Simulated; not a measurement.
All-electron atom: Db+ in [Rn] 5f14 6d3.25 7s0.75 (fractional occupations, a model configuration).

Method: Dirac Kohn-Sham, PBE, spin-unpolarised, spherical densities, point nucleus; open shells are shared between the two j in proportion to 2j + 1; computed with a radial shooting solver on a logarithmic mesh with Libxc functionals.

Energy parts (hartree):
| part | energy |
|---|---|
| total | -39792.6132 |
| kinetic | 53906.3142 |
| electron-nucleus | -107536.8363 |
| Hartree | 14456.2424 |
| exchange-correlation | -618.3334 |

Orbitals (lengths in bohr, moments of r in powers of bohr; <r^-3> diverges for s and p1/2; r(90%) holds 90 % of the orbital's charge):
orbital  occ.  eigenvalue (hartree)   <1/r>  r(90%)  <r^-3>
1s1/2       2             -5946.841   162.0  0.0208       -
2s1/2       2             -1171.865   42.32  0.0727       -
2p1/2       2             -1133.335   42.04  0.0621       -
2p3/2       4             -854.2772   26.61  0.0784   57760
3s1/2       2             -307.9452   15.02   0.177       -
3p1/2       2             -290.7067   14.85   0.169       -
3p3/2       4             -224.2067   10.74   0.199   15210
3d3/2       4             -198.9416   10.65   0.177    2742
3d5/2       6             -186.7486   9.960   0.185    1928
4s1/2       2             -84.60346   6.408   0.367       -
4p1/2       2             -76.60257   6.273   0.367       -
4p3/2       4             -58.15838   4.872   0.424    4314
4d3/2       4             -46.12001   4.702   0.423   751.0
4d5/2       6             -42.96436   4.459   0.438   510.8
4f5/2       6             -27.11067   4.232   0.425   135.5
4f7/2       8             -26.20956   4.141   0.433   124.3
5s1/2       2             -20.46448   2.928   0.726       -
5p1/2       2             -17.08538   2.806   0.750       -
5p3/2       4             -12.10195   2.263   0.869    1157
5d3/2       4              -7.30459   2.048   0.955   176.3
5d5/2       6              -6.58133   1.947   0.996   117.2
5f5/2       6              -1.16906   1.484    1.38   19.28
5f7/2       8              -1.04676   1.440    1.43   17.15
6s1/2       2              -3.33086   1.234    1.58       -
6p1/2       2              -2.26756   1.107    1.75       -
6p3/2       4              -1.43462  0.8693    2.16   176.6
6d3/2     1.3              -0.38019  0.5681    3.52   11.90
6d5/2    1.95              -0.33429  0.5241    3.82   7.119
7s1/2    0.75              -0.46683  0.4273    4.29       -

The highest occupied level is 6d5/2 at -9.096 eV. Summed over all electrons, <r^2> = 70.25 bohr^2, which gives a Langevin (diamagnetic) susceptibility term of -55.6 x 10^-6 cm^3/mol.

The run behind this took 0.23 s of wall time on one thread (processor not recorded).
